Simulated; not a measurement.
Isoelectronic series with 74 electrons, all held in the configuration [Xe] 4f14 5d6, which need not be the ground one along the series. All-electron calculation, Dirac Kohn-Sham, LDA (Slater exchange, Perdew-Wang correlation), spin-unpolarised, spherical densities, point nucleus; open shells are shared between the two j in proportion to 2j + 1. Program: a radial shooting solver on a logarithmic mesh with Libxc functionals. Total energies (hartree) and orbital eigenvalues (eV):

[
 {"ion": "Ir3+", "E (hartree)": "-17845.7657", "5d5/2": "-36.5861", "5d3/2": "-38.0482"},
 {"ion": "Au5+", "E (hartree)": "-19031.0603", "5d5/2": "-69.6181", "5d3/2": "-71.7827"},
 {"ion": "Tl7+", "E (hartree)": "-20264.5119", "5d5/2": "-108.8469", "5d3/2": "-111.8320"},
 {"ion": "Bi9+", "E (hartree)": "-21547.1620", "5d5/2": "-153.6631", "5d3/2": "-157.5978"},
 {"ion": "At11+", "E (hartree)": "-22880.1950", "5d5/2": "-203.7358", "5d3/2": "-208.7607"},
 {"ion": "Fr13+", "E (hartree)": "-24264.9365", "5d5/2": "-258.8597", "5d3/2": "-265.1273"},
 {"ion": "Ac15+", "E (hartree)": "-25702.8616", "5d5/2": "-318.8969", "5d3/2": "-326.5722"},
 {"ion": "Pa17+", "E (hartree)": "-27195.6090", "5d5/2": "-383.7493", "5d3/2": "-393.0105"},
 {"ion": "Np19+", "E (hartree)": "-28745.0018", "5d5/2": "-453.3444", "5d3/2": "-464.3833"},
 {"ion": "Am21+", "E (hartree)": "-30353.0721", "5d5/2": "-527.6271", "5d3/2": "-540.6498"},
 {"ion": "Bk23+", "E (hartree)": "-32022.0931", "5d5/2": "-606.5545", "5d3/2": "-621.7819"},
 {"ion": "Es25+", "E (hartree)": "-33754.6189", "5d5/2": "-690.0925", "5d3/2": "-707.7611"},
 {"ion": "Md27+", "E (hartree)": "-35553.5335", "5d5/2": "-778.2137", "5d3/2": "-798.5761"},
 {"ion": "Lr29+", "E (hartree)": "-37422.1131", "5d5/2": "-870.8958", "5d3/2": "-894.2211"},
 {"ion": "Db31+", "E (hartree)": "-39364.1048", "5d5/2": "-968.1199", "5d3/2": "-994.6947"},
 {"ion": "Bh33+", "E (hartree)": "-41383.8280", "5d5/2": "-1069.870", "5d3/2": "-1099.999"},
 {"ion": "Mt35+", "E (hartree)": "-43486.3061", "5d5/2": "-1176.132", "5d3/2": "-1210.137"},
 {"ion": "Rg37+", "E (hartree)": "-45677.4417", "5d5/2": "-1286.892", "5d3/2": "-1325.116"},
 {"ion": "Mc41+", "E (hartree)": "-50355.1980", "5d5/2": "-1521.858", "5d3/2": "-1569.623"},
 {"ion": "Ts43+", "E (hartree)": "-52860.6403", "5d5/2": "-1646.036", "5d3/2": "-1699.163"}
]

Time and hardware: 20 timed runs behind this needed 0.17 to 0.25 s of wall time each (median 0.21 s), on one thread (processor not recorded).
